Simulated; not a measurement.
A set of 12 reactions (atomization), with CCSD(T)/CBS values in kJ/mol:

```tsv
reaction	ΔE
`[OH][Zn][CH2]Cl` → C• + Cl• + 3 H• + O• + Zn (atom)	2147.3
`NC(N)=C=S` → 2 C• + 4 H• + 2 N• + S•	3404.1
`C[Si]([SiH3])(Cl)Cl` → C• + 2 Cl• + 6 H• + 2 Si•	3662.6
`N[SiH2][SiH2]F` → F• + 6 H• + N• + 2 Si•	3284.4
`CC(=O)CC(C)=O` → 5 C• + 8 H• + 2 O•	6427.6
`N[Si]1(I)CO1` → C• + 4 H• + I• + N• + O• + Si•	3253.9
`[AlH2][CH]1C[SiH2]1` → Al• + 2 C• + 7 H• + Si•	3654.6
`N#[C][Ge]([F])([Cl])[Cl]` → C• + 2 Cl• + F• + Ge• + N•	2323.4
`C[B][SiH3]`• → B• + C• + 6 H• + Si•	2882.0
`[OH][SbH][OH]` → 3 H• + 2 O• + Sb•	1851.4
`CC(F)(F)C(F)CF` → 4 C• + 4 F• + 6 H•	5627.8
`O[BH][AlH][F]` → Al• + B• + F• + 3 H• + O•	2511.0
```

Isolated molecules relaxed with PBE0-D4/def2-TZVP; ΔE leaves out vibrations. CBS: MP2 limit from def2 TZ/QZ plus the TZ coupled-cluster correction, frozen cores. This one scheme is used for every species, atoms too. DFT in def2-TZVPP. B3LYP here is the variant with VWN-RPA as its local correlation; programs differ in this. No spin–orbit coupling; open shells (•) take unrestricted orbitals. Spin–orbit coupling would lower the free atoms: a little for Al, B, C, Cl, F, O, S, Si; clearly for Ge; strongly for I. Elements past krypton have def2 core potentials. For Ge, I, Sb outer-core shells are correlated without core-valence functions, so the limit isn't a true one: a few kJ/mol of doubt a bond, and 10 to 20 or more in all where bonds break to atoms. Scalar relativity is left out up to krypton. Each species was taken in one conformer, which may not be the lowest.

(1) Give the mean, mean absolute and largest difference (level minus CCSD(T)/CBS, kJ/mol) for: PBE-D4, r2SCAN-D4, PBE0-D4, B3LYP-D4, ωB97M-V, r2SCAN, PBE0, B3LYP, SCS-MP2/def2-TZVPP, CCSD/def2-TZVPP, HF/def2-QZVPP, MP2/def2-QZVPP, HF/CBS(def2), MP2/CBS(def2). (Best estimate.)

The largest T1 diagnostic in the set is 0.018, for Al• (customary mark 0.045).

CCSD(T)/CBS is a level of theory with its own doubt, and the functionals carry their triple-zeta basis error, so these figures describe this set and don't rank the functionals.

## Answers

(1) The calculation gave: 
```
             level    mean  mean absolute  largest
            PBE-D4    77.1           79.3    219.9
         r2SCAN-D4    11.1           21.6     45.4
           PBE0-D4     0.0           31.4     64.5
          B3LYP-D4    -9.6           23.5    -40.9
           ωB97M-V     7.2           14.2     36.0
            r2SCAN     6.2           18.7     41.1
              PBE0   -16.9           35.7    -71.7
             B3LYP   -41.7           44.9    -78.3
SCS-MP2/def2-TZVPP   -51.3           52.5    -75.6
   CCSD/def2-TZVPP  -158.0          158.0   -262.9
     HF/def2-QZVPP  -984.1          984.1  -1763.1
    MP2/def2-QZVPP    33.1           44.6    109.2
      HF/CBS(def2)  -983.1          983.1  -1762.0
     MP2/CBS(def2)    73.0           73.3    153.7
```

Wall-clock times of runs on species here (6 to 15 atoms): PBE-D4/def2-TZVPP single point (12 runs), 1.7 to 17 s each on 2 to 4 threads, plus one NVIDIA H100 GPU for 2 of the runs; r2SCAN-D4/def2-TZVPP single point (12 runs), 3.3 to 16 s each on 2 to 4 threads, plus one NVIDIA H100 GPU for 2 of the runs; MP2/def2-QZVPP single point (11 runs), 4.6 to 35 s each on 2 to 4 threads, plus one NVIDIA H100 GPU for 2 of the runs; PBE0-D4/def2-TZVP vibrational analysis (11 runs), 51 s to 4.8 min each on 2 to 4 threads, plus one NVIDIA H100 GPU for one of the runs. They ran on various AMD EPYC, Arm Neoverse and Intel Xeon processors (where recorded). Some hosts and some GPUs were shared with other jobs. The program was a development build.
